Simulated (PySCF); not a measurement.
# Computed properties of Si(H)2(OMe)2 (C₂H₈O₂Si), SMILES CO[SiH2]OC

Si(H)2(OMe)2 (C2H8O2Si), SMILES CO[SiH2]OC. Coordinates come from a ωB97X-D3(BJ)/def2-SVP optimisation. One conformer was computed; it need not be the lowest. All values are computed for the isolated molecule unless a solvent is named; none is compared with measurement here.

**Structure.** All 33 harmonic modes at ωB97X-D3(BJ)/def2-SVP (PySCF) are real, so it is a minimum. With heavy atoms numbered as in [SiH2:1]([O:2][CH3:3])[O:4][CH3:5], the shortest bond between them is O4–C5 at 1.406 Å and the longest Si1–O4 at 1.660 Å.

**Vibrations.** The strongest infrared lines (harmonic, unscaled, degenerate partners summed) lie at 962 cm⁻¹ (402 km/mol, H 73 %, Si 24 %), 1229 cm⁻¹ (197 km/mol, H 41 %, O 32 %, C 24 %), 1175 cm⁻¹ (185 km/mol, H 37 %, O 31 %, C 30 %). The softest mode is at 28 cm⁻¹ and the zero-point energy is 64.7 kcal/mol.

**Electronic structure.** B3LYP/def2-TZVP (PySCF) places the frontier levels at -7.88 and 0.45 eV, a gap of 8.33 eV, and gives a dipole moment of 1.62 D and a mean polarisability of 57.1 bohr³. PBE/def2-TZVP (PySCF) at the same geometry gives -6.58 and -0.16 eV, so its gap is 1.91 eV narrower. An orbital gap is neither the optical nor the fundamental gap.

**Excitations.** TDDFT-PBE0/def2-SVPD (PySCF) has S1 at 7.28 eV (170 nm, f = 0.002, weak); the most intense of the 10 singlets computed lies at 8.02 eV (f = 0.05). T1 (TDA) is at 6.97 eV. TDDFT-PBE/def2-SVPD (PySCF) puts S1 at 6.41 eV. No vertical singlet excitation falls in the visible range (under 3.1 eV).

**NMR.** GIAO shifts at PBE0/pcSseg-1 (PySCF) (non-relativistic, atoms alike by connectivity averaged): ¹³C at 54.7 ppm against TMS; ¹H from 3.9 to 5.0 ppm against TMS; ²⁹Si at -20.8 ppm against TMS.
